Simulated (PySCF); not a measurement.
Structure problem from calculated spectra and properties.

Elements present: Al, C, H and N. Monoisotopic mass: 142.1051 u.

| Quantity | Value |
| --- | --- |
| UV, first state | lowest singlet excitation: 5.49 eV (226 nm, f = 0.131) [TDDFT CAM-B3LYP/def2-SVPD] |
| Triplet | lowest triplet excitation (Tamm–Dancoff): 3.92 eV [TDA CAM-B3LYP/def2-SVPD] |
| 13C NMR | chemical shifts (computed TMS as zero) by class: 179.9 (1 C), 31.7 (2 C), 10.2 (1 C), -13.3 (2 C) ppm [GIAO B3LYP/pcSseg-1 (pcSseg-2 on Al)] |
| 1H NMR | chemical shifts (computed TMS as zero) by class: 2.78 (6 H), 1.83 (3 H), -0.77 (6 H) ppm [GIAO B3LYP/pcSseg-1 (pcSseg-2 on Al)] |
| XPS | C1s 288.7 (×2), C1s 291.3, C1s 291.6 (×2), C1s 292.3, N1s 403.8 (×2), Al1s 1565.1 eV [ΔSCF SCAN, pcX-2 on the ionised atom, pcseg-1 elsewhere, spin-free X2C] |
| Polarisability | 113.7 au [CAM-B3LYP/def2-SVPD] |
| Rotational structure | rotational constants A, B, C: 1.532, 1.107, 0.865 GHz [PBE0-D3(BJ)/def2-SVP] |
| Dipole | 3.97 D [CAM-B3LYP/def2-SVPD] |

Gas-phase values; electronic properties from PySCF, density fitting. Levels stand in brackets. NMR shifts are as computed; neighbouring signals can stand in another order in a measured spectrum. Isolated species at its PBE0-D3(BJ)/def2-SVP geometry (one conformer only). NMR classes are plain means over equivalent atoms (diastereotopic ones count apart unless rotation or inversion swaps them), as if these changed places fast.

Q: Which formula fits the mass and the elements?

A: C6H15AlN2 (calculated 142.1051). No other formula that holds each of these elements comes within 0.0003 u with a fitting electron parity and a possible valence count.

Q: What is the compound? Reason from the data.

A: 6 carbons fall into 4 classes; from least to most shielded: carbon bonded to C and 2 N (179.9 ppm), carbon bonded to N and 3 H (31.7 ppm, 2 C), carbon bonded to C and 3 H (10.2 ppm), carbon bonded to Al and 3 H (-13.3 ppm, 2 C). Hydrogen classes from least to most shielded: 6 H on 2 like atoms (carbon bonded to N and 3 H) (2.78 ppm), 3 H on a carbon bonded to C and 3 H (1.83 ppm), 6 H on 2 like atoms (carbon bonded to Al and 3 H) (-0.77 ppm). The core levels belong to: C1s 288.7 eV, carbon bonded to Al and 3 H; C1s 291.3 eV, carbon bonded to C and 3 H; C1s 291.6 eV, carbon bonded to N and 3 H; C1s 292.3 eV, carbon bonded to C and 2 N; N1s 403.8 eV, nitrogen bonded to Al and 2 C; Al1s 1565.1 eV, aluminium bonded to 2 C and 2 N. One atom of each topological class was ionised and stands for its class. By its constants the optimised geometry is an asymmetric top. Structure: `CC1[N](C)[Al]([CH3])([CH3])<-[N]=1C` (AlMe2(amdMe)). The assignments are read from this structure; whether some other isomer fits the data as well wasn't checked.

Time and hardware: 4 timed runs behind this (inputs of 24 atoms) needed 29 s to 2.1 min of wall time each, on 2 threads of Intel Xeon Platinum 8488C. Of these: B3LYP/pcSseg-1 Al:pcSseg-2 NMR shielding, 29 s; TDDFT CAM-B3LYP/def2-SVPD, 89 s; PBE0-D3(BJ)/def2-SVP geometry optimisation, 2.1 min. Each time covers all that its run computed. The hosts were shared with other jobs, which can slow a run.
